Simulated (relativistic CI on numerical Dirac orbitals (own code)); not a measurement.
**What each ingredient does to the levels of Rf35+**

Base calculation: Dirac-Coulomb-Breit CI, separate exchange-only KLI orbitals for each configuration, QED by a radiative potential, unscaled Slater integrals.

Configuration list (outside the closed core [Kr] 4d10 4f14): 5s2 5p6 5d, 5s2 5p6 5f, 5s2 5p5 5d2, 5s2 5p6 5g, 5s2 5p6 6s, 5s2 5p5 5d 5f, 5s 5p6 5d2, 5s2 5p6 6p, 5s2 5p5 5d 5g, 5s 5p6 5d 5f, 5s2 5p6 6d, 5s2 5p5 5d 6s, 5p6 5d3, 5p5 5d4, 5p5 5d3 5f. Double excitations out of closed p, d and f shells are left out; levels of such configurations are missing from the list, as are those of other unlisted configurations, and high levels can miss mixing partners. These lack a partner that the ground configuration has and come out too high: 5s2 5p5 5d 5g, 5s2 5p5 5d 6s.

Variants: (1) configuration mixing switched off. Shifts of the energy above 5s2 5p6 5d 2D_3/2, in cm⁻¹, for the lowest level and the first level of each name with at least 55 % of one term (blank where a level changes its place among those of its configuration and J or its character, or is not in the variant):

```tsv
Level	Base	Δ(1)
5s2 5p6 5d 2D_3/2	0	0
5s2 5p6 5d 2D_5/2	210535	+262
5s2 5p5 5d2 4D°_1/2	1110850	-10354
5s2 5p5 5d2 4G°_9/2	1315529	-7195
5s2 5p5 5d2 2H°_11/2	1342501	-6321
5s2 5p5 5d2 2G°_9/2	1393124	-8736
5s2 5p5 5d2 2F°_5/2	1443603	+45969
5s2 5p5 5d2 2P°_1/2	1517699	-8757
5s2 5p5 5d2 4G°_11/2	1525388	-6473
5s2 5p6 5f 2F°_7/2	1766991	-43377
5s2 5p6 6s 2S_1/2	2084397	-10254
5s2 5p6 6p 2P°_1/2	2442409	+1565
5s2 5p5 5d 5f 4G_5/2	2690582	-10083
5s2 5p5 5d 5f 4D_1/2	2761270	-8342
```

At this charge energies of transitions that change n are usually good to better than 1 %, and those within a shell (Δn = 0) to a few per cent.

Ionisation energy from the two ground configurations alone: base 1151.81 eV. The NIST ASD value (theoretical) is 1151 eV.

LS names give the leading component of a level, which can be under half, so a name can repeat, a term be missing and a line seem to break the LS rules.

Of two timed runs behind this, the shorter needed 1.4 s of wall time and the longer 1.5 s, on one thread of Intel Xeon 6975P-C (Granite Rapids). The hosts were shared, so the times are rough.
